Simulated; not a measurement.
A set of 12 reactions (substitution), with CCSD(T)/CBS values in kJ/mol:

| reaction | ΔE |
| --- | --- |
| `OC=C(F)F` + NH₃ → `N/C(F)=C\O` + H–F | -55.4 |
| `C[SiH2][Te]B(O)O` + `C[S][Sn][OH]` → `C[O][Sn][S]C` + `OB(O)[Te][SiH3]` | 112.9 |
| `NCC[CH2][AlH2]` + CH₃NH₂ → `CNCCN` + `[CH3][AlH2]` | 1.6 |
| `CCCCCS` + `O[SiH2][SiH3]` → `CO[SiH2][SiH3]` + `CCCCS` | 51.6 |
| `CN=C(F)F` + HI → `C/N=C(\F)I` + H–F | -6.8 |
| `CN[Si](F)(F)NC` + `C[Si](N)(O)Br` → `CO[Si](C)(N)Br` + `CN[Si](N)(F)F` | 13.8 |
| `CCCCCCCCCCCC` + `[OH][In]([F])[F]` → `C[O][In]([F])[F]` + `CCCCCCCCCCC` | 60.3 |
| `CS[SiH](Cl)Cl` + `CCBS` → `CCBSC` + `S[SiH](Cl)Cl` | 1.7 |
| `CB(N)C=[Se]` + H₂Te → `[Se]=C[TeH]` + `CBN` | 24.8 |
| `C#CC(=C)O` + NH₃ → `C=C(N)O` + `C#C` | 21.0 |
| `BBC[SiH3]` + `[SiH3][AsH2]` → `[SiH3]C[AsH][SiH3]` + `BB` | 47.3 |
| `[BH2][GaH][CH3]` + `OB(S)Cl` → `CSB(O)Cl` + `[BH2][GaH2]` | 41.5 |

Isolated molecules relaxed with PBE0-D4/def2-TZVP; ΔE leaves out vibrations. CCSD(T)/CBS adds triple-zeta CCSD(T) − MP2 to the extrapolated MP2 energy (def2 sets, frozen cores). This one scheme is used for every species. Double bonds are as drawn, so ΔE can hold a change between cis and trans. Functionals use def2-TZVPP. B3LYP here is the variant with VWN-RPA as its local correlation; programs differ in this. Elements past krypton have def2 core potentials. For As, Br, Ga, I, In, Se, Sn, Te outer-core shells are correlated without core-valence functions, which leaves a few kJ/mol of doubt a bond. Scalar relativity is left out up to krypton. Each species was taken in one conformer, which may not be the lowest.

Task: Give the mean, mean absolute and largest difference (level minus CCSD(T)/CBS, kJ/mol) for: PBE-D4, r2SCAN-D4, B3LYP-D4, ωB97X-V, ωB97M-V, PBE, PBE0, B3LYP, SCS-MP2/def2-TZVPP, MP2/def2-QZVPP, SCS-MP2/def2-QZVPP, HF/CBS(def2), MP2/CBS(def2), CCSD/CBS(def2). (Estimate.)

Result: the program gave:
| level | mean | mean absolute | largest |
| --- | --- | --- | --- |
| PBE-D4 | -0.1 | 5.3 | -11.7 |
| r2SCAN-D4 | 1.2 | 5.3 | 18.9 |
| B3LYP-D4 | -1.6 | 5.5 | 12.7 |
| ωB97X-V | 0.4 | 6.5 | 23.1 |
| ωB97M-V | 1.8 | 4.8 | 20.2 |
| PBE | -0.4 | 7.1 | 14.0 |
| PBE0 | 0.9 | 5.8 | 20.8 |
| B3LYP | -1.7 | 8.7 | 21.2 |
| SCS-MP2/def2-TZVPP | -0.8 | 2.3 | 5.4 |
| MP2/def2-QZVPP | -0.2 | 4.1 | -8.6 |
| SCS-MP2/def2-QZVPP | -1.2 | 1.8 | -4.4 |
| HF/CBS(def2) | -1.3 | 14.6 | 46.3 |
| MP2/CBS(def2) | -0.5 | 5.1 | -13.0 |
| CCSD/CBS(def2) | 0.4 | 1.9 | 6.3 |

The largest T1 diagnostic in the set is 0.018, for `[OH][In]([F])[F]` (customary mark 0.02).

CCSD(T)/CBS is a level of theory with its own doubt, and the functionals carry their triple-zeta basis error, so these figures describe this set and don't rank the functionals.

Wall-clock times of runs on species here (2 to 38 atoms): PBE-D4/def2-TZVPP single point (46 runs), 0.2 to 25 s each on 2 to 11 threads, plus one NVIDIA H100 GPU for 6 of the runs; B97M-V/def2-TZVPP single point (36 runs), 0.45 to 26 s each on 2 to 11 threads, plus one NVIDIA H100 GPU for 3 of the runs; CCSD(T)/def2-QZVPP single point (8 runs), 0.75 s to 6.2 min each on 2 threads, plus one NVIDIA H100 GPU for 2 of the runs; PBE0-D4/def2-TZVP vibrational analysis (32 runs), 1.2 s to 8.4 min each on 2 to 4 threads. They ran on various AMD EPYC, Arm Neoverse and Intel Xeon processors (where recorded). Some hosts and some GPUs were shared, and the program was a development build.
